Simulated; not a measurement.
Candidate structures and what became of them. SiCH2. Multiplicity 1 throughout.

A. one intended bridge
B. cis-bent
C. two intended bridges, planar ring
D. linear
E. both ligands on one centre, atom Si1

Problem. Which start leads to the lowest structure found with frozen-core CCSD(T)/def2-TZVP, restricted as run?

Solution. A and C (final structure: planar, 3 bonds (1 C with 3 neighbours, 1 Si with 1 neighbour) C=[Si]; C2v).

```json
[
 {"": "A", "first stationary point": "minimum", "final structure": "planar, 3 bonds (1 C with 3 neighbours, 1 Si with 1 neighbour) C=[Si]", "point group": "C2v", "ΔE (kcal/mol)": "0.0"},
 {"": "B", "first stationary point": "first-order saddle (Cs; mode on H; against the end: C–Si 2.03 against 1.66 Å; H–Si 1.53 against 1.48 Å; sorted bond angles differing by up to 40°; H–C–Si–H torsions 0° against 180°)", "final structure": "network as at the start; a trans-bent chain H–Si–C–H", "point group": "Cs", "ΔE (kcal/mol)": "35.2"},
 {"": "C", "first stationary point": "minimum", "final structure": "planar, 3 bonds (1 C with 3 neighbours, 1 Si with 1 neighbour) C=[Si]", "point group": "C2v", "ΔE (kcal/mol)": "0.0"},
 {"": "D", "first stationary point": "saddle of order 2 (C∞v; mode on H; against the end: C–Si 1.60 against 1.66 Å; sorted bond angles differing by up to 55°)", "final structure": "network as at the start; a trans-bent chain H–Si–C–H", "point group": "Cs", "ΔE (kcal/mol)": "35.2"},
 {"": "E", "first stationary point": "minimum", "final structure": "network as at the start; planar, 3 bonds (1 C with 1 neighbour, 1 Si with 3 neighbours)", "point group": "C2v", "ΔE (kcal/mol)": "86.6"}
]
```

A symmetric start tends to keep its symmetry and may stop on a saddle point; such points were followed down their imaginary modes. ΔE is the electronic energy of the final structure above the lowest one found. Bonds are judged by distance (1.2 times the sum of covalent radii, 1.32 for bridging hydrogen, 1.5 where pieces are held stiffly; atoms across a flat four-ring of two O, N, S or halogen bridges, and doubly bridged s-block atoms, are not joined). A few starts can't show that the lowest structure is among them.
The log notes that the restricted HF determinant, a minimum among restricted ones, is lowered by spin polarisation, as is common in HF with low-lying triplets, stretched bonds or diradicals. The multiplicity was held at 1; other spin states were not compared, and one may lie lower.
B, D: The T1 diagnostic is 0.059, a warning sign for a single-reference method.
E: The T1 diagnostic is 0.024, a warning sign for a single-reference method.
